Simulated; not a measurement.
Rn5+, configuration [Hg] 6p1.

Method: scalar-relativistic Kohn-Sham, r2SCAN, spin-polarised, spherical densities, finite nucleus; open shells are filled with parallel spins first (spin-orbit coupling, left out, can overturn this in heavy ions); meta-GGA in the generalised Kohn-Sham scheme; Fermi nuclear charge, rms radius 5.6915 fm; computed with a radial shooting solver on a logarithmic mesh with Libxc functionals.

Energy parts (Ry):
| part | energy |
|---|---|
| total | -47089.2641 |
| kinetic | 53963.7887 |
| electron-nucleus | -117773.0274 |
| Hartree | 17556.4938 |
| exchange-correlation | -836.5192 |

Orbitals (lengths in bohr, moments of r in powers of bohr):
[
 {"orbital": "1s up", "occ.": "1", "eigenvalue (Ry)": "-7256.290", "<1/r>": "109.2", "<r^2>": "0.0003154"},
 {"orbital": "1s down", "occ.": "1", "eigenvalue (Ry)": "-7256.286", "<1/r>": "109.2", "<r^2>": "0.0003154"},
 {"orbital": "2s up", "occ.": "1", "eigenvalue (Ry)": "-1327.257", "<1/r>": "25.72", "<r^2>": "0.004752"},
 {"orbital": "2s down", "occ.": "1", "eigenvalue (Ry)": "-1327.257", "<1/r>": "25.72", "<r^2>": "0.004751"},
 {"orbital": "2p up", "occ.": "3", "eigenvalue (Ry)": "-1126.253", "<1/r>": "22.18", "<r^2>": "0.004120"},
 {"orbital": "2p down", "occ.": "3", "eigenvalue (Ry)": "-1126.251", "<1/r>": "22.18", "<r^2>": "0.004120"},
 {"orbital": "3s up", "occ.": "1", "eigenvalue (Ry)": "-329.6531", "<1/r>": "9.532", "<r^2>": "0.03043"},
 {"orbital": "3s down", "occ.": "1", "eigenvalue (Ry)": "-329.6519", "<1/r>": "9.532", "<r^2>": "0.03043"},
 {"orbital": "3p up", "occ.": "3", "eigenvalue (Ry)": "-272.5874", "<1/r>": "8.514", "<r^2>": "0.03193"},
 {"orbital": "3p down", "occ.": "3", "eigenvalue (Ry)": "-272.5858", "<1/r>": "8.514", "<r^2>": "0.03193"},
 {"orbital": "3d up", "occ.": "5", "eigenvalue (Ry)": "-217.7045", "<1/r>": "7.947", "<r^2>": "0.02653"},
 {"orbital": "3d down", "occ.": "5", "eigenvalue (Ry)": "-217.7027", "<1/r>": "7.947", "<r^2>": "0.02653"},
 {"orbital": "4s up", "occ.": "1", "eigenvalue (Ry)": "-82.35818", "<1/r>": "4.122", "<r^2>": "0.1433"},
 {"orbital": "4s down", "occ.": "1", "eigenvalue (Ry)": "-82.35482", "<1/r>": "4.122", "<r^2>": "0.1433"},
 {"orbital": "4p up", "occ.": "3", "eigenvalue (Ry)": "-63.59776", "<1/r>": "3.683", "<r^2>": "0.1650"},
 {"orbital": "4p down", "occ.": "3", "eigenvalue (Ry)": "-63.59438", "<1/r>": "3.683", "<r^2>": "0.1650"},
 {"orbital": "4d up", "occ.": "5", "eigenvalue (Ry)": "-42.85464", "<1/r>": "3.319", "<r^2>": "0.1830"},
 {"orbital": "4d down", "occ.": "5", "eigenvalue (Ry)": "-42.85076", "<1/r>": "3.319", "<r^2>": "0.1829"},
 {"orbital": "4f up", "occ.": "7", "eigenvalue (Ry)": "-20.28801", "<1/r>": "2.951", "<r^2>": "0.1962"},
 {"orbital": "4f down", "occ.": "7", "eigenvalue (Ry)": "-20.28362", "<1/r>": "2.951", "<r^2>": "0.1961"},
 {"orbital": "5s up", "occ.": "1", "eigenvalue (Ry)": "-19.23373", "<1/r>": "1.784", "<r^2>": "0.6638"},
 {"orbital": "5s down", "occ.": "1", "eigenvalue (Ry)": "-19.22345", "<1/r>": "1.783", "<r^2>": "0.6642"},
 {"orbital": "5p up", "occ.": "3", "eigenvalue (Ry)": "-13.75575", "<1/r>": "1.542", "<r^2>": "0.8501"},
 {"orbital": "5p down", "occ.": "3", "eigenvalue (Ry)": "-13.74860", "<1/r>": "1.542", "<r^2>": "0.8497"},
 {"orbital": "5d up", "occ.": "5", "eigenvalue (Ry)": "-7.59402", "<1/r>": "1.235", "<r^2>": "1.285"},
 {"orbital": "5d down", "occ.": "5", "eigenvalue (Ry)": "-7.57935", "<1/r>": "1.238", "<r^2>": "1.273"},
 {"orbital": "6s up", "occ.": "1", "eigenvalue (Ry)": "-5.46280", "<1/r>": "0.7555", "<r^2>": "3.296"},
 {"orbital": "6s down", "occ.": "1", "eigenvalue (Ry)": "-5.35186", "<1/r>": "0.7670", "<r^2>": "3.228"},
 {"orbital": "6p up", "occ.": "1", "eigenvalue (Ry)": "-4.10556", "<1/r>": "0.6364", "<r^2>": "4.513"},
 {"orbital": "6p down", "occ.": "0", "eigenvalue (Ry)": "-3.96271", "<1/r>": "0.6434", "<r^2>": "4.450"}
]

The highest occupied level is 6p up at -55.859 eV. The spin density at the nucleus is -25.22 e/bohr^3 (1s -1.34, 2s 0.59, 3s 0.83, 4s 0.76, 5s 3.14, 6s -29.20). Spin moment in Bohr magnetons: 1.

Cost: the calculation behind this took 0.29 s on one thread (processor not recorded).
